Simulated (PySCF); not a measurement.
Fill in the blanks.

Cu(PH3)(vinyl), C2H6CuP (singlet state).
SMILES: `C=[CH][Cu]<-[PH3]`

```json
{"property": "rotational constants A, B, C", "level": "PBE0-D3(BJ)/def2-SVP", "value": "27.742, 1.487, 1.429 GHz"}
{"property": "dipole moment", "level": "CAM-B3LYP/def2-SVPD", "value": "6.12 D"}
{"property": "HOMO energy", "level": "CAM-B3LYP/def2-SVPD", "value": "?"}
{"property": "LUMO energy", "level": "CAM-B3LYP/def2-SVPD", "value": "?"}
{"property": "lowest singlet excitation", "level": "TDDFT CAM-B3LYP/def2-SVPD", "value": "?"}
{"property": "strongest line among the 15 lowest singlet transitions", "level": "TDDFT CAM-B3LYP/def2-SVPD", "value": "S13 at 5.85 eV (212 nm, f = 0.174)"}
{"property": "lowest triplet excitation (Tamm–Dancoff)", "level": "TDA CAM-B3LYP/def2-SVPD", "value": "3.88 eV"}
{"property": "static isotropic polarisability", "level": "CAM-B3LYP/def2-SVPD", "value": "?"}
{"property": "electronic spatial extent ⟨r²⟩ about the centre of nuclear charge", "level": "CAM-B3LYP/def2-SVPD", "value": "827 bohr²"}
{"property": "13C chemical shifts (computed TMS as zero) by class", "level": "GIAO B3LYP/pcSseg-1 (pcSseg-2 on Cu)", "value": "?"}
{"property": "1H chemical shifts (computed TMS as zero) by class", "level": "GIAO B3LYP/pcSseg-1 (pcSseg-2 on Cu)", "value": "?"}
```

Electronic properties: PySCF, gas phase, density fitting. Geometry: PBE0-D3(BJ)/def2-SVP; no solvent, vibrations or thermal averaging.

Question: Give the static isotropic polarisability.

Answer: 79.9 au.

Question: What are the 13C chemical shifts (computed TMS as zero) by class?

Answer: 164.9 (1 C), 138.4 (1 C) ppm.

Question: What are the 1H chemical shifts (computed TMS as zero) by class?

Answer: 6.57 (1 H), 6.21 (1 H), 5.66 (1 H), 3.23 (3 H) ppm.

Question: The lowest singlet excitation?

Answer: 4.36 eV (284 nm, f = 0.035).

Question: What is the LUMO energy?

Answer: 0.18 eV.

Question: The HOMO energy?

Answer: -7.29 eV.

In wavenumbers S1 is 35200 cm⁻¹ (1 eV = 8065.54 cm⁻¹). The vertical singlet–triplet gap S1 − T1 is 0.48 eV (TDDFT singlet less Tamm–Dancoff triplet). The polarisability is 11.85 Å³ as a volume (1 au = 0.148185 Å³), or 1.29 au for each of the 62 electrons. With B = h/(8π²I), that is 505.379 GHz u Å² over I, the principal moments of inertia are 18.2, 339.9 and 353.6 u Å² (most abundant isotopes); the inertial defect Ic − Ia − Ib is -4.5 u Å² (zero for a rigid planar frame, negative otherwise).

Wall time of the runs with 10 atoms in the input: B3LYP/pcSseg-1 Cu:pcSseg-2 NMR shielding, 15 s; TDDFT CAM-B3LYP/def2-SVPD, 28 s; PBE0-D3(BJ)/def2-SVP geometry optimisation, 34 s. They ran on one thread of Arm Neoverse V1. Each time covers all that its run computed. The hosts were shared, so the times are rough.
